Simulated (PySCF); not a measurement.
C9H7NSi.
SMILES: `N#CC1=Cc2ccccc2[SiH2]1`

All values: PBE0/pcSseg-1 (PySCF, non-relativistic), on one gas-phase PBE0-D3(BJ)/def2-SVP geometry that isn't relaxed in the solvent. The solvent is an IEF-PCM continuum (Bondi radii, 1.10 Å for H, scaled by 1.2). The model holds no explicit solvent molecules, cavitation or dispersion.

```csv
run,E − E(gas) (kcal/mol),HOMO (eV),HOMO–LUMO gap (eV),dipole (D)
gas,0.00,-7.15,4.70,5.63
P,-6.74,-7.06,4.71,7.28
Q,-7.75,-7.05,4.71,7.51
```

Task: The runs were made in dichloromethane and methanol. Which run belongs to which solvent?

Result: P = dichloromethane, Q = methanol. The dielectric constants are 8.93 (dichloromethane), 32.61 (methanol), and the energy falls further as ε rises. In this model the ground state sees the solvent through ε alone.

Task: How constant is the ratio of the lowering to (ε − 1)/(2ε + 1)?

Result: 
| solvent | (ε − 1)/(2ε + 1) | E − E(gas) (kcal/mol) | ratio (kcal/mol) | polarisation term (kcal/mol) |
| --- | --- | --- | --- | --- |
| dichloromethane | 0.420 | -6.74 | -16.0 | -8.05 |
| methanol | 0.477 | -7.75 | -16.2 | -9.48 |

The ratio changes by +1.3 % in size from dichloromethane to methanol. The polarisation term is half the interaction of the solute with the induced surface charges.

Time: 35 s of wall time; peak memory 1.3 GiB. Hardware: one thread of an Arm Neoverse V2, no GPU, shared host. This is the whole shielding run at PBE0/pcSseg-1 in methanol, SCF included.
